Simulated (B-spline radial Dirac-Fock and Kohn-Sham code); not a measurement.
At³⁺: non-radiative channels of the 2p1/2 vacancy

System: At³⁺, 1s2 2s2 2p6 3s2 3p6 3d10 4s2 4p6 4d10 4f14 5s2 5p6 5d10 6s2 6p2.

Level of theory: a relativistic independent-particle model: LDA orbitals of the hole state, radiative multipoles to third order, Auger rates from the Coulomb interaction with a continuum orbital, Dirac-Fock energies; an atomic code on a B-spline grid. Kinetic energies are configuration averages from the vacuum level; the two-hole energies are estimated from single-hole states.

```csv
transition,kinetic energy (eV),width (meV),share (%)
L2-L3N2,1573.8,226,5.9
L2-L3N3,1726.2,56.2,1.5
L2-L3N4,1952.1,272,7.1
L2-L3N5,1981.8,71.4,1.9
L2-L3O2,2358.4,44.1,1.2
L2-L3O4,2469.4,41.0,1.1
L2-M1M2,8344.7,122,3.2
L2-M2M2,8644.0,119,3.1
L2-M2M3,9241.8,320,8.4
L2-M2M4,9755.0,153,4.0
L2-M2M5,9867.1,236,6.2
L2-M3M4,10336.1,190,5.0
L2-M4M4,10839.5,145,3.8
L2-M4M5,10960.2,596,15.6
L2-M2N2,11787.8,49.4,1.3
L2-M2N3,11935.6,77.1,2.0
L2-M2N4,12162.6,34.8,0.9
L2-M2N5,12190.5,53.5,1.4
L2-M3N2,12370.7,52.7,1.4
L2-M3N4,12747.7,36.0,0.9
L2-M4N3,13033.1,42.8,1.1
L2-M4N4,13261.1,54.6,1.4
L2-M4N5,13287.8,123,3.2
L2-M5N4,13380.6,91.2,2.4
```

The listed channels hold 84 % of the non-radiative rate. Summed by principal shells, of 3.81 eV in all: LMM 51.5 %, LMN 21.1 %, LLN 17.8 %, LMO 3.5 %, LLO 3.0 %, LNN 2.1 %.

Values without a named source are computed, but for edge energies of neutral atoms, which are taken from tables.
